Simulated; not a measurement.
Consider the ligand exchange at the Hf–N bond: `CC(C)[NH][Hf]([Cl])([Cl])[Cl]` + CH₃OH → `C[O][Hf]([Cl])([Cl])[Cl]` + `CC(C)N`.

Program: an electronic-structure code. Geometries: PBE0-D4/def2-TZVP. ΔE: electronic, gas phase. CCSD(T)/CBS is the MP2 limit (def2-TZVPP, def2-QZVPP) plus CCSD(T) − MP2 in def2-TZVPP, frozen cores. This one scheme is used for every species. Functionals use def2-TZVPP. B3LYP here is the variant with VWN-RPA as its local correlation; programs differ in this. HSE06 is defined as in plane-wave codes. Elements past krypton have def2 core potentials. For Hf outer-core shells are correlated without core-valence functions, which leaves a few kJ/mol of doubt a bond. One conformer a species, not always the lowest.

| level | ΔE (kJ/mol) | difference from CCSD(T)/CBS |
| --- | --- | --- |
| LDA (SPW92) | -71.5 | -1.5 |
| PBE-D4 | -70.8 | -0.8 |
| revPBE-D4 | -69.0 | 1.0 |
| BLYP-D4 | -74.5 | -4.5 |
| r2SCAN-D4 | -75.1 | -5.1 |
| B97M-V | -77.6 | -7.6 |
| PBE0-D4 | -71.0 | -1.0 |
| B3LYP-D4 | -75.1 | -5.1 |
| r2SCANh-D4 | -74.7 | -4.7 |
| r2SCAN0-D4 | -74.2 | -4.2 |
| CAM-B3LYP-D4 | -80.3 | -10.3 |
| ωB97M-V | -74.0 | -4.0 |
| B2PLYP | -81.6 | -11.6 |
| PBE-QIDH | -74.2 | -4.2 |
| PBE | -78.6 | -8.6 |
| revPBE | -82.8 | -12.8 |
| BLYP | -89.1 | -19.1 |
| PBE0 | -78.3 | -8.3 |
| B3LYP | -87.4 | -17.4 |
| r2SCAN0 | -77.5 | -7.5 |
| HSE06 | -78.0 | -8.0 |
| BHLYP | -87.8 | -17.8 |
| CAM-B3LYP | -88.3 | -18.3 |
| LC-ωPBE | -84.0 | -14.0 |
| RPA@PBE/def2-TZVPP | -67.7 | 2.3 |
| HF/def2-SVP | -95.2 | -25.2 |
| MP2/def2-SVP | -74.0 | -4.0 |
| CCSD/def2-SVP | -77.8 | -7.8 |
| CCSD(T)/def2-SVP | -75.1 | -5.1 |
| HF/def2-TZVPP | -94.1 | -24.1 |
| MP2/def2-TZVPP | -68.3 | 1.7 |
| SCS-MP2/def2-TZVPP | -72.9 | -2.9 |
| CCSD/def2-TZVPP | -73.6 | -3.6 |
| CCSD(T)/def2-TZVPP | -70.3 | -0.3 |
| HF/def2-QZVPP | -95.0 | -25.0 |
| MP2/def2-QZVPP | -68.4 | 1.6 |
| SCS-MP2/def2-QZVPP | -73.1 | -3.1 |
| HF/CBS(def2) | -95.1 | -25.1 |
| MP2/CBS(def2) | -68.0 | 2.0 |
| CCSD/CBS(def2) | -73.4 | -3.4 |
| CCSD(T)/CBS | -70.0 | 0 |

Largest T1 diagnostic among the species: 0.014.

The D4 term adds +12.3 kJ/mol with B3LYP and +7.4 kJ/mol with PBE0; it sums over pairs of atoms, weighted by their polarisabilities, and B3LYP, whose exchange is more repulsive, gets the larger term. Leaving LDA and LC-ωPBE aside and taking each functional with its dispersion term where it has one, the values spread over 12.5 kJ/mol, from B2PLYP to revPBE-D4. LDA lies +7.1 kJ/mol from PBE without D4.

CCSD(T)/CBS has its own doubt, a few kJ/mol and more with outer-core shells, so smaller differences from it don't rank the levels.

Wall-clock times of runs on species here (6 to 16 atoms): CCSD(T)/def2-SVP single point (4 runs), 0.55 to 15 s each on 2 to 5 threads, plus one NVIDIA H100 GPU for 2 of the runs; r2SCAN0-D4/def2-TZVPP single point (4 runs), 2.4 to 20 s each on 2 to 5 threads, plus one NVIDIA H100 GPU for one of the runs; LC-wPBE/def2-TZVPP single point (3 runs), 2 to 15 s each on 2 to 5 threads, plus one NVIDIA H100 GPU for one of the runs; PBE0-D4/def2-TZVP vibrational analysis (3 runs), 29 s to 3.8 min each on 2 to 5 threads, plus one NVIDIA H100 GPU for one of the runs. They ran on AMD EPYC 7R13 or Arm Neoverse V2 (where recorded). Some hosts and some GPUs were shared, so the times are rough. The program was a development build.
